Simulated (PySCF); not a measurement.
Computed with PBE-D3(BJ)/def2-TZVP // PBE-D3(BJ)/def2-SVP (PySCF). Gas-phase values, no solvent. One relaxed conformer stands for a flexible species; it need not be the lowest. Excitations are Tamm–Dancoff values on a coarser integration grid. The basis has no diffuse functions, so Rydberg states are missing or too high.

Reference species (SMILES): `Bc1cc(B)c2ccccc2n1` (neutral, multiplicity 1).

```yaml
LUMO: -3.88 eV
S1 excitation (TDA): 2.35 eV
HOMO: -6.03 eV
S1–T1 gap (TDA): 0.44 eV
```

Changed species: `Bc1cc(B)c2cccnc2c1`.

Task: What does the change do to the LUMO, S1 excitation (TDA), HOMO and S1–T1 gap (TDA)?

Result: the LUMO rises by 0.23 eV, to -3.65 eV; the S1 excitation (TDA) rises by 0.35 eV, to 2.70 eV; the HOMO drops by 0.24 eV, to -6.27 eV; the S1–T1 gap (TDA) drops by 0.26 eV, to 0.18 eV.
